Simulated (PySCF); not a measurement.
iodine monochloride (ClI), singlet, geometry from GFN2-xTB (all electrons, no relativity).

The PySCF input:
```python
from pyscf import gto, scf

mol = gto.Mole()
mol.atom = '''
    Cl   -0.000000   -0.000000   -1.746255
    I     0.000000    0.000000    0.560119
'''
mol.basis = 'sto-3g'
mol.charge = 0
mol.spin = 0
mol.verbose = 5
mol.build()

mf = scf.RHF(mol)
mf.kernel()
mf.analyze()
```

### Question
Give the total energy at the level HF/STO-3G (PySCF).

### Answer
-7305.2683 Eh

### Question
Predict the number of basis functions from HF/STO-3G.

### Answer
36

### Question
What is the computed dipole moment (HF/STO-3G)?

### Answer
1.50 D
